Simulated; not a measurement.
All-electron atom: the caesium ion Cs+ in [Kr] 4d9.75 5s2 5p6 5d0.25 (fractional occupations, a model configuration).

Calculated with a radial shooting solver on a logarithmic mesh with Libxc functionals: scalar-relativistic Kohn-Sham, TASK exchange with Perdew-Wang LDA correlation, spin-polarised, spherical densities, finite nucleus; open shells are filled with parallel spins first (spin-orbit coupling, left out, can overturn this in heavy ions); meta-GGA in the generalised Kohn-Sham scheme; Fermi nuclear charge, rms radius 4.8041 fm.

Energy parts (hartree):
| part | energy |
|---|---|
| total | -7785.3301 |
| kinetic | 8201.2872 |
| electron-nucleus | -18823.6675 |
| Hartree | 3027.6747 |
| exchange-correlation | -190.6245 |

Orbitals (lengths in bohr, moments of r in powers of bohr; <r^-3> diverges for s and p1/2):
| orbital | occ. | eigenvalue (hartree) | <r^4> | <r^-3> |
|---|---|---|---|---|
| 1s down | 1 | -1318.230 | 2.256e-06 | - |
| 1s up | 1 | -1318.230 | 2.256e-06 | - |
| 2s up | 1 | -207.9551 | 0.0003799 | - |
| 2s down | 1 | -207.9494 | 0.0003798 | - |
| 2p up | 3 | -186.5369 | 0.0002759 | 6582 |
| 2p down | 3 | -186.5325 | 0.0002759 | 6582 |
| 3s up | 1 | -43.79338 | 0.01591 | - |
| 3s down | 1 | -43.79090 | 0.01590 | - |
| 3p up | 3 | -36.87066 | 0.01666 | 1292 |
| 3p down | 3 | -36.86775 | 0.01665 | 1292 |
| 3d up | 5 | -26.68417 | 0.01423 | 176.9 |
| 3d down | 5 | -26.67932 | 0.01423 | 176.8 |
| 4s up | 1 | -8.64684 | 0.4399 | - |
| 4s down | 1 | -8.63350 | 0.4402 | - |
| 4p up | 3 | -6.40748 | 0.5891 | 264.5 |
| 4p down | 3 | -6.39385 | 0.5897 | 264.5 |
| 4d up | 5 | -3.11807 | 1.105 | 28.87 |
| 4d down | 4.75 | -3.10433 | 1.109 | 28.84 |
| 5s up | 1 | -1.29028 | 17.50 | - |
| 5s down | 1 | -1.28385 | 17.44 | - |
| 5p up | 3 | -0.75967 | 33.75 | 34.05 |
| 5p down | 3 | -0.75240 | 33.39 | 34.24 |
| 5d up | 0.25 | -0.12433 | 711.9 | 1.613 |

The highest occupied level is 5d up at -3.383 eV. The spin density at the nucleus is -0.3621 e/bohr^3 (1s -0.0008, 2s -0.4184, 3s 0.1110, 4s 0.0182, 5s -0.0719).

Empty levels of this run are not shown, since the potential may be unsettled where no density lies.

The calculation behind this needed 0.27 s of wall time on one thread of Arm Neoverse V2. The host was shared with other jobs.
